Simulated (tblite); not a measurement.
Species: C5H5F3O.
Structure used (GFN2-xTB), in Å, numbered top down from 1:
```xyz
14
C5H5F3O angstrom
O      3.1201    1.3900   -1.6661
C      2.4944    0.8380   -0.8574
C      1.8181    0.2304    0.0630
C      0.3693    0.4986    0.3713
C     -0.5099   -0.6807   -0.0522
F     -0.2101   -1.7930    0.7006
C     -2.0074   -0.3878    0.1175
F     -2.4466    0.3392   -0.9350
F     -2.2565    0.3507    1.2198
H      2.2999   -0.5568    0.6204
H      0.2440    0.6516    1.4457
H      0.0227    1.3880   -0.1556
H     -0.3343   -0.9582   -1.0998
H     -2.6045   -1.3103    0.1808
```

Method: GFN2-xTB as coded in tblite; computed harmonic values from a numerical Hessian at the method's own geometry, unscaled. The method is semi-empirical: single wavenumbers can be off by several per cent or more. One conformer, not necessarily the lowest.

Harmonic wavenumbers (cm⁻¹): 38.6, 45.1, 59.0, 159.2, 182.6, 223.5, 268.3, 370.2, 425.2, 467.4, 533.5, 571.5, 595.7, 649.6, 869.9, 914.3, 995.5, 1042.6, 1050.7, 1078.3, 1109.1, 1129.2, 1187.3, 1222.6, 1243.7, 1273.4, 1298.2, 1316.4, 1413.4, 1441.3, 2294.4, 2906.4, 2924.0, 2983.8, 3010.7, 3087.9.

A = 2843, B = 776.0, C = 695.9 MHz; mass 138.029 u (most abundant isotopes); point group C1, symmetry number 1.

Problem. What is the zero-point energy?

Solution. Half the sum of the wavenumbers: 20191 cm⁻¹ = 241.54 kJ/mol.

Problem. Give the ideal-gas entropy at 200 K and 1 bar in the rigid-rotor, harmonic-oscillator model (classical rotation).

Solution. Translation 162.01, rotation 119.40, vibration 84.03: S = 365.4 J/(mol K).

Problem. And Cp and H(200 K) − H(0)?

Solution. Cp = 109.89 J/(mol K), of which vibrations give 76.63 (their classical limit is 36 R = 299.3); H(200 K) − H(0) = 15.04 kJ/mol without the zero-point energy, 8.39 from vibrations.

Problem. Which modes carry the vibrational entropy at 200 K?

Solution. 38.6 cm⁻¹: 18.99; 45.1 cm⁻¹: 17.71; 59.0 cm⁻¹: 15.50; 159.2 cm⁻¹: 7.63; 182.6 cm⁻¹: 6.62; 223.5 cm⁻¹: 5.21 J/(mol K); the other 30 give 12.37 together.

Problem. What must be added to the electronic energy to get the Gibbs energy at 200 K and 1 bar?

Solution. ZPE + [H(200 K) − H(0)] − T·S = 241.54 + 15.04 − 73.09 = 183.49 kJ/mol.

Problem. How do the functions run with temperature in this model?

Solution. 
```csv
T (K),S (J/(mol K)),Cp (J/(mol K)),H − H(0) (kJ/mol),G − H(0) (kJ/mol),ln q(vib)
50,255.6,58.4,2.29,-10.49,0.94
100,301.9,76.8,5.68,-24.51,2.40
298.15,415.2,141.4,27.37,-96.42,7.45
373.15,449.5,164.4,38.86,-128.86,9.19
500,502.3,197.1,61.87,-189.29,12.02
750,591.2,240.4,117.03,-326.36,17.20
1000,664.2,266.8,180.68,-483.56,21.88
```

q(vib) and H(0) count from the zero-point level.

Hindered rotation and anharmonicity are outside this model. Other conformers, if any are populated, would add a mixing term that is left out. The structure is chiral; the term R ln 2 for an equal mix with its mirror image is left out.

Time and hardware: the GFN2-xTB harmonic vibrations run behind this (14 atoms in its input) took 0.61 s of wall time on one thread of Arm Neoverse N1. The host was shared, so the time is rough.
